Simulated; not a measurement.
Q: No40+, 62 electrons, occupied as [Kr] 4d10 4f14 5s2 (the NIST ground configuration). All-electron calculation, Dirac Kohn-Sham, exchange-only PBE, spin-unpolarised, spherical densities, finite nucleus; Fermi nuclear charge, rms radius 5.9 fm (estimated from 0.836 A^(1/3) + 0.57 fm). Program: a radial shooting solver on a logarithmic mesh with Libxc functionals. Some entries of the table are withheld. Estimate them.

| orbital | occ. | eigenvalue (hartree) | <r> (bohr) |
|---|---|---|---|
| 1s1/2 | 2 | (1) | (2) |
| 2s1/2 | 2 | (3) | 0.04783 |
| 2p1/2 | 2 | -1088.475 | 0.03803 |
| 2p3/2 | 4 | -849.8784 | 0.04971 |
| 3s1/2 | 2 | -329.1075 | 0.1251 |
| 3p1/2 | 2 | -313.9034 | 0.1166 |
| 3p3/2 | 4 | -257.2067 | 0.1373 |
| 3d3/2 | 4 | (4) | 0.1176 |
| 3d5/2 | 6 | (5) | 0.1235 |
| 4s1/2 | 2 | -123.7494 | 0.2671 |
| 4p1/2 | 2 | -116.5796 | 0.2632 |
| 4p3/2 | 4 | -100.6027 | 0.3005 |
| 4d3/2 | 4 | -89.32777 | 0.2920 |
| 4d5/2 | 6 | -86.46443 | 0.3022 |
| 4f5/2 | 6 | -71.72591 | 0.2803 |
| 4f7/2 | 8 | -70.89255 | 0.2850 |
| 5s1/2 | 2 | -61.81001 | 0.5016 |
| 5p1/2 | 0 | (6) | 0.5072 |
| 5p3/2 | 0 | (7) | 0.5600 |
| 6s1/2 | 0 | -37.54679 | 0.8113 |

A: 
(1) 1s1/2 eigenvalue (hartree): -5545.944
(2) 1s1/2 <r> (bohr): 0.01162
(3) 2s1/2 eigenvalue (hartree): -1120.830
(4) 3d3/2 eigenvalue (hartree): -233.3909
(5) 3d5/2 eigenvalue (hartree): -222.6376
(6) 5p1/2 eigenvalue (hartree): -58.56972
(7) 5p3/2 eigenvalue (hartree): -53.05969

Timing: the run behind this took 0.13 s (wall time) on one thread (processor not recorded).
